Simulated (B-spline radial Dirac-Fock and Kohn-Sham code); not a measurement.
How the binding energies of Lr⁸⁰⁺ add up

System: Lr⁸⁰⁺, [Ar] 3d5; nuclear rms radius 5.9465 fm (A = 266).

The computed values come from a radial B-spline solver: multi-electron Dirac-Fock with separately optimised hole states, Breit and Lamb-shift corrections added in first order. Correlation energy is missing from these numbers. Energies are counted from the vacuum level.

All terms are in eV, carry their sign (relaxation lowers the binding energy) and add up to the binding energy; ⟨r⟩ is the mean radius of the orbital in the initial state.

```csv
subshell,−ε (Koopmans),relaxation,Breit,self-energy,vacuum polarisation,binding energy,⟨r⟩ (bohr)
K (1s),160952.7,-55.64,-716.16,-551.66,165.06,159794.3,0.011
L1 (2s),36905.4,-16.17,-95.46,-99.54,29.35,36723.5,0.047
L2 (2p1/2),35977.4,-21.20,-156.49,-15.88,5.40,35789.3,0.037
L3 (2p3/2),29068.5,-14.87,-73.67,-9.91,-0.68,28969.4,0.049
M1 (3s),13976.2,-2.37,-23.06,-25.35,7.58,13933.0,0.119
M2 (3p1/2),13580.7,-3.09,-37.28,-5.08,1.62,13536.9,0.111
M3 (3p3/2),11787.4,-2.01,-17.31,-3.38,-0.18,11764.5,0.129
"M4,5 (3d)",11080.7,-2.74,-12.05,0.36,-0.20,11066.1,0.115
```

For the deepest level, K (1s), the Breit terms make up -0.448 % of the binding energy, QED -0.242 % and orbital relaxation -0.035 %.

Spin-orbit splittings: 2p 6819.9 eV, 3p 1772.4 eV.

Going to the tabulated ground configuration of the next ion removes an electron from M4,5 (3d), computed at 11066.1 eV. NIST lists 10920 ± 150 eV as the ionisation energy of this species (theoretical), -146.13 eV from the computed value, within the stated uncertainty.
